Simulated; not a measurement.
`[SiH3]CO[SiH3]` + `[OH][Cd][F]` → `[F][Cd][O][SiH3]` + `CO[SiH3]` at 700 K and 1 bar (ligand exchange at the Si–C bond).

Gas-phase electronic energies from the program, PBE0-D4/def2-TZVP geometries. CBS: MP2 limit from def2 TZ/QZ plus the TZ coupled-cluster correction, frozen cores. def2 core potentials past Kr. For Cd outer-core shells are correlated without core-valence functions, which leaves a few kJ/mol of doubt a bond. Each species was taken in one conformer, which may not be the lowest.

| species | CCSD(T)/CBS energy (Eh) | H − E (kJ/mol) | S (J/(mol·K)) |
| --- | --- | --- | --- |
| `[SiH3]CO[SiH3]` | -696.20330 | 299.2 | 482.8 |
| `[OH][Cd][F]` | -343.29729 | 78.5 | 344.1 |
| `[F][Cd][O][SiH3]` | -633.61664 | 144.1 | 446.6 |
| `CO[SiH3]` | -405.93001 | 235.1 | 385.6 |

H − E and S are ideal-gas, rigid-rotor, harmonic terms from PBE0-D4/def2-TZVP, for one conformer and one mirror image of each species. 1 Eh = 2625.50 kJ/mol, R = 8.31446 J/(mol·K).

Problem. By hand: ΔE, ΔH, ΔS and ΔG.

Solution. ΔE = (-633.61664) + (-405.93001) − (-696.20330) − (-343.29729) = -0.04606 Eh = -120.9 kJ/mol. Δ(H − E) = 144.1 + 235.1 − 299.2 − 78.5 = 1.5, so ΔH = -119.4 kJ/mol. ΔS = 446.6 + 385.6 − 482.8 − 344.1 = 5.3 J/(mol·K). ΔG = -119.4 − 700 × (5.3)/1000 = -123.1 kJ/mol.

Problem. By hand: the equilibrium constant, and the temperature at which ΔG would vanish if ΔH and ΔS stayed fixed.

Solution. log₁₀ K = −ΔG/(RT ln 10) = 9.2. ΔH and −TΔS have one sign here, so there is no such temperature. One of them is within its doubt of zero, so this could turn.

The number of gas molecules stays the same, so ΔS is small and ΔH decides. A doubt of 5 kJ/mol in ΔE shifts log₁₀ K by 0.4 here. Other conformers and mirror images would add mixing entropy, several J/(mol·K) or more a flexible species. Modes under 60 cm⁻¹, often nearly free rotors, make the harmonic entropy too high. These are equilibria of isolated gas molecules and say nothing of rates. Largest T1 diagnostic: 0.017 (customary marks: 0.02 for closed shells, 0.045 for open ones).

Wall-clock times of runs on species here (4 to 12 atoms): PBE0-D4/def2-TZVP relaxation (4 runs), 12 to 20 s each; PBE0-D4/def2-TZVP vibrational analysis (4 runs), 22 s to 1.8 min each. They ran on 2 to 4 threads of Arm Neoverse V2 (where recorded). Some hosts were shared, so the times are rough. The program was a development build.
